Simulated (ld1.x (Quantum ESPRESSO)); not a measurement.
## Ru (Z = 44): PAW pseudisation with PBE, fully relativistic reference atom.

| Property | Result |
| --- | --- |
| Element | Ru |
| Generator | ld1.x (Quantum ESPRESSO) 7.5 |
| Type | PAW |
| Functional | PBE |
| Relativity | fully relativistic |
| Frozen core | [Ar] 3d10 |
| Valence charge | 16 |
| Reference configuration | 4s2 4p6 4d7 5s1 5p0 |
| Partial waves | 4s (bound): rcut 1.60, rcutus 1.95 bohr; 5s (bound): rcut 1.60, rcutus 1.95 bohr; 4p (bound): rcut 1.50, rcutus 1.55 bohr; 5p (bound, empty): rcut 1.50, rcutus 1.55 bohr; 4d (bound): rcut 1.30, rcutus 1.55 bohr; 4d channel at 0.05 Ry: rcut 1.30, rcutus 1.55 bohr |
| Local potential | all-electron potential smoothed inside 1.55 bohr (lloc = -1) |
| Core correction | Bessel-smoothed model core inside 1.05 bohr |
| Augmentation charge | PSQ, inside the norm-conserving radii |

Open shells are filled in proportion to 2j + 1 (rel_dist='average').

All-electron outer shells of the reference configuration (PBE, scalar-relativistic, ld1.x):

```tsv
shell	level (eV)	outermost node (bohr)	outermost maximum (bohr)
3p	-447.22	0.16	0.36
3d	-273.12	–	0.30
4s	-76.37	0.48	0.92
4p	-46.42	0.49	0.98
4d	-5.20	0.48	1.21
5s	-4.24	1.24	2.73
5p	-0.91	1.41	3.97
```

(1) Tests: 4s2 4p6 4d7 5s0 5p0; 4s2 4p6 4d6 5s0 5p0; 4s2 4p6 4d5 5s0 5p0; 4s2 4p6 4d6 5s1 5p1; 4s2 4p6 4d7 5s0.5 5p0; 4s2 4p6 4d8 5s0 5p0; 4s1 4p6 4d7 5s1 5p0. Which has the largest error in its energy relative to the reference configuration, and how large is it?

The ghost test of this file was not conclusive.

Results:

(1) 4s1 4p6 4d7 5s1 5p0, with +47 meV (all-electron minus pseudo) on +82.67 eV.

Timing: the calculation behind this took 3 s (wall time) on one thread (processor not recorded).
